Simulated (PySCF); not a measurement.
## How the electrostatic solvation energy scales with the dielectric constant

System: H$_{4}$F$_{3}$NOSi$_{2}$, singlet, geometry from GFN2-xTB. Level: PySCF with HF/6-31G. Sums are taken with unrounded values, so a last digit can differ.

IEF-PCM at a fixed geometry gives E(solvent) - E(gas) = -9.66 kcal/mol in water (ε = 78.3553). Other solvents: acetonitrile (ε = 35.688), methanol (ε = 32.613).

Estimate the other solvents by scaling with f(ε) = (ε - 1)/(2ε + 1) (Onsager, for a dipole).

f = 0.4905 for water; each estimate is -9.66 × f(ε)/0.4905.
| solvent | f(ε) | estimate (kcal/mol) | IEF-PCM run (kcal/mol) |
|---|---|---|---|
| acetonitrile | 0.4793 | -9.44 | -9.42 |
| methanol | 0.4774 | -9.40 | -9.38 |
The scaling leaves out higher multipoles, the cavity's shape and the solute's polarisation. Cavity and dispersion terms are in neither column.
